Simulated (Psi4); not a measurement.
2-Propenyl radical, CH₂=C•–CH₃ (C₃H₅, not the allyl isomer), doublet (the unrestricted solution is spin-contaminated), geometry from GFN2-xTB.

Psi4 was given this input:
```
memory 2 GB

molecule mol {
0 2
  C     1.313529    0.256226   -0.021927
  C     0.025909    0.374083   -0.010223
  H     1.837879   -0.703925   -0.002493
  H     1.970538    1.113360   -0.052235
  C    -1.206401   -0.398851    0.024477
  H    -1.008352   -1.478408    0.050837
  H    -1.788968   -0.136455    0.908191
  H    -1.809314   -0.183320   -0.858262
}

set basis sto-3g
set reference uhf

energy('ccsd(t)')
print_variables()
```

**Question.** What does this run give for the nuclear repulsion energy, coupled-cluster correlation energy (without the perturbative part), number of basis functions, SCF-reference <S^2>, total energy, MP2 correlation energy?

**Answer.** 
```yaml
nuclear_repulsion_energy: 64.2729 Eh
coupled-cluster correlation energy (without the perturbative part): -0.1939 Eh
number_of_basis_functions: 20
SCF-reference <S^2>: 1.064
total_energy: -115.2145 Eh
MP2 correlation energy: -0.1319 Eh
```

These values belong to the state on which the SCF converged, which isn't shown to be the lowest.
